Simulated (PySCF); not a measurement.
## Computed structure and properties of [Tl(NC)2]−

System: [Tl(NC)2]− (singlet); start: template (C2v). Method: PySCF 2.14.0, RKS B3LYP, Tl def2-SVP with ECP60, N def2-SVP, C def2-SVP; non-relativistic Hamiltonian with scalar-relativistic core potentials where named; density fitting; no spin-orbit coupling.

Input of the relaxation:

```python
mol = gto.M(atom='''
Tl     0.00000     0.00000    -0.24798
N      2.24100    -0.00000     0.75492
C      3.31810    -0.00000     1.23692
N     -2.24100     0.00000     0.75492
C     -3.31810     0.00000     1.23692''',
    basis={'Tl': 'def2-SVP', 'N': 'def2-SVP', 'C': 'def2-SVP'},
    ecp={'Tl': 'def2-SVP'},
    charge=-1, spin=0)
mf = dft.RKS(mol, xc='B3LYP')
mf.grids.atom_grid = (50, 194)
mf = mf.density_fit()  # fitting sets: Tl def2-universal-JKFIT, N def2-universal-JKFIT, C def2-universal-JKFIT
mf.conv_tol = 1e-08; mf.max_cycle = 55
mf.kernel(dm0)  # dm0: converged density of the start geometry
# quasi-Newton relaxation in Cartesian coordinates to a largest gradient under 0.00045 Eh/bohr, steps kept in the point group
```

Run from Python with OMP_NUM_THREADS=2; the lines above give its settings. Where DIIS fails, smearing, a level shift and second-order steps follow.
It took 13 s on 2 threads of Arm Neoverse V2, with other jobs on the host, from the converged density of the start.

Course of the relaxation:

| step | energy above end (eV) | largest force component within the symmetry (eV/Å) |
| --- | --- | --- |
| 0 | 0.2960 | 1.003 |
| 1 | 0.1655 | 0.398 |
| 2 | 0.1042 | 0.224 |
| 3 | 0.0792 | 0.471 |
| 4 | 0.0231 | 0.321 |
| 5 | 0.0012 | 0.225 |
| 6 | 0.0003 | 0.126 |
| 7 | 0.0001 | 0.011 |
| 8 | 0.0000 | 0.011 |

Relaxed geometry (C2v):

```xyz
5

Tl    0.0000    0.0000   -0.7088
N     1.8335    0.0000    0.8873
C     2.9247    0.0000    1.3350
N    -1.8335    0.0000    0.8873
C    -2.9247    0.0000    1.3350
```

```json
{"contact": "Tl1–N2 (NC)", "Å": "2.431"}
{"contact": "Tl1–N4 (NC)", "Å": "2.431"}
```

On the finer grid (75, 302):

```
HOMO                                                          : -2.65 eV
LUMO                                                          : 1.89 eV
Dipole about the centre of mass                               : 8.70 D
Set of Mulliken populations of Tl1 outside the core potential : s 3.91, p 6.73, d 10.06
D3(BJ) dispersion energy (not in the energies)                : -0.234 eV
```

| atom | Mulliken (e) | Löwdin (e) | spin (e) |
| --- | --- | --- | --- |
| Tl1 | 0.29 | 0.11 | 0.00 |
| N2 | -0.24 | -0.20 | 0.00 |
| C3 | -0.40 | -0.35 | 0.00 |
| N4 | -0.24 | -0.20 | 0.00 |
| C5 | -0.40 | -0.35 | 0.00 |

On the grid (50, 194), as all that follows. Harmonic modes: a minimum within the noise of the softest modes; lowest 50 cm⁻¹ (negative: unstable), highest 2167 cm⁻¹, zero-point energy 0.329 eV.

Taking off one NC (charge -1, singlet; the rest: singlet) in vacuum, both parts rigid, costs 2.02 eV; the small basis without counterpoise inflates it.

Rigid scan of NC along the line from its metal, all other atoms held (where the atom bridges, its other bond changes as well):

```json
{"distance to N2 (Å)": "2.13", "energy (eV)": "0.352"}
{"distance to N2 (Å)": "2.23", "energy (eV)": "0.135"}
{"distance to N2 (Å)": "2.33", "energy (eV)": "0.030"}
{"distance to N2 (Å)": "2.43", "energy (eV)": "0.000"}
{"distance to N2 (Å)": "2.53", "energy (eV)": "0.022"}
{"distance to N2 (Å)": "2.63", "energy (eV)": "0.076"}
{"distance to N2 (Å)": "2.83", "energy (eV)": "0.240"}
{"distance to N2 (Å)": "3.13", "energy (eV)": "0.521"}
{"distance to N2 (Å)": "3.53", "energy (eV)": "0.858"}
{"distance to N2 (Å)": "4.03", "energy (eV)": "1.177"}
```

One start shape was tried, so this needn't be the lowest isomer.
